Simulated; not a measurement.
Reaction (substitution at a C–Si bond): `N#C[SiH2]Cl` + `BCO` → `BCOC#N` + `[SiH3]Cl`

Isolated molecules relaxed with PBE0-D4/def2-TZVP; ΔE leaves out vibrations. CBS: MP2 limit from def2 TZ/QZ plus the TZ coupled-cluster correction, frozen cores. This one scheme is used for every species. Functionals use def2-TZVPP. B3LYP here is the variant with VWN-RPA as its local correlation; programs differ in this. One conformer a species, not always the lowest. Close contacts that the SMILES don't draw, and that count in the energies: O···B 1.68 Å in `BCO`.

```csv
level,ΔE (kcal/mol)
B97M-V,21.5
PBE0-D4,21.8
B3LYP-D4,20.4
revPBE,21.4
B3LYP,19.9
r2SCAN0,21.9
SCS-MP2/def2-TZVPP,25.6
HF/CBS(def2),14.2
```

Problem. What does CCSD(T)/CBS give? (An estimate is asked.)

Solution. The calculation gave: +25.5 kcal/mol. The listed levels differ from it by -4.0, -3.7, -5.1, -4.1, -5.6, -3.6, 0.1, -11.3 kcal/mol.

Largest T1 diagnostic among the species: 0.014.

At CCSD(T), def2-SVP lies −2.9 kcal/mol from the extrapolated value and def2-TZVPP −0.3 kcal/mol. In def2-TZVPP, CCSD(T) changes the Hartree–Fock value by +10.9 kcal/mol (the triples alone add +1.2 kcal/mol) and MP2 changes it by +12.9 kcal/mol. Leaving LDA and LC-ωPBE aside and taking each functional with its dispersion term where it has one, the values, not all of them listed here, spread over 4.6 kcal/mol, from BHLYP-D4 to ωB97M-V.

CCSD(T)/CBS has its own doubt, a few kJ/mol and more with outer-core shells, so smaller differences from it don't rank the levels.

Wall-clock times of runs on species here (5 to 9 atoms): CCSD(T)/def2-SVP single point (4 runs), 0.91 to 3.9 s each; LC-wPBE/def2-TZVPP single point (2 runs), 1.6 to 2.5 s each; wB97M-V/def2-TZVPP single point (4 runs), 4.7 to 11 s each; PBE0-D4/def2-TZVP vibrational analysis (4 runs), 13 s to 1.9 min each. They ran on 2 threads of Arm Neoverse V2 (where recorded). Some hosts were shared with other jobs. The program was a development build.
